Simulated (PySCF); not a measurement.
## NMR parameters of [RuCp(CO)2(C(OH)H)]+

[RuCp(CO)2(C(OH)H)]+, [C8H7O3Ru]+, point group C1.

Bonds: Ru1-C2, Ru1-C3, Ru1-C4, Ru1-C5, Ru1-C6, Ru1-C12, Ru1-C14, Ru1-C16, C2-C3, C2-C6, C3-C4, C4-C5, C5-C6, C12-O13, C14-O15, C16-O17. C2 carries H7; C3 carries H8; C4 carries H9; C5 carries H10; C6 carries H11; C16 carries H18; O17 carries H19.

Total charge +1.

GIAO calculations in PySCF 2.14.0 with density-fitted response routines on the PBE0-D3(BJ)/def2-SVP structure: isolated species, scalar relativity only through the core potential, equivalent atoms averaged; basis pcSseg-1 (def2-TZVP on Ru).

Problem. Give the isotropic shieldings (ppm) with PBE0, wB97X-D.

Solution. 
```
             atoms                             environment    PBE0  wB97X-D
           O13/O15                      oxygen bonded to C  -101.1   -103.9
               O17                   oxygen bonded to C, H   -35.9    -32.1
               C16               carbon bonded to O, Ru, H  -143.4   -150.8
           C12/C14                  carbon bonded to O, Ru   -31.3    -33.6
    C2/C3/C4/C5/C6             carbon bonded to 2 C, Ru, H    86.5     87.0
               H18    hydrogen on a carbon bonded to O, Ru   18.58    18.59
               H19       hydrogen on an oxygen bonded to C   20.93    21.08
  H7/H8/H9/H10/H11  hydrogen on a carbon bonded to 2 C, Ru   25.51    25.67
HOMO–LUMO gap (eV)                                       –    5.51     9.04
```

Problem. And the chemical shifts, against references computed in the same way?

Solution. 
```tsv
atoms	nucleus, reference	PBE0	wB97X-D
O13/O15	17O, H2O	435.6	437.1
O17	17O, H2O	370.5	365.3
C16	13C, TMS	327.8	335.3
C12/C14	13C, TMS	215.7	218.2
C2/C3/C4/C5/C6	13C, TMS	97.9	97.5
H18	1H, TMS	12.69	12.79
H19	1H, TMS	10.34	10.30
H7/H8/H9/H10/H11	1H, TMS	5.76	5.71
```

Problem. Which part of the shielding of O13/O15 depends on the functional?

Solution. Diamagnetic: PBE0 400, wB97X-D 400 ppm; paramagnetic: PBE0 -501, wB97X-D -504 ppm. The diamagnetic part, set mainly by inner electrons, hardly moves; the paramagnetic part goes with low-lying magnetically allowed excitations and carries the spread.

Ru is described by an effective core potential, so it has no shielding of its own here; spin–orbit effects on the atoms bonded to it, which can be large, are absent, and the values of these neighbours are rough. The averaged C atoms aren't alike in the static structure (σ from 75 to 97 ppm); the average presumes fast exchange among these sites. Unscaled 17O shifts of doubly bonded oxygen tend to come out too high, by tens of ppm or more. Experimental scales use liquid or dissolved standards, which lie at an offset from isolated H2O (liquid H2O: subtract about 36 ppm).

Wall-clock times with 19 atoms in the input: PBE0/pcSseg-1 Ru:def2-TZVP NMR shielding, 95 s; wB97X-D/pcSseg-1 Ru:def2-TZVP NMR shielding, 1.7 min. They ran on one thread of Intel Xeon Platinum 8488C. This isn't a like-for-like benchmark. The hosts were shared, so the times are rough.
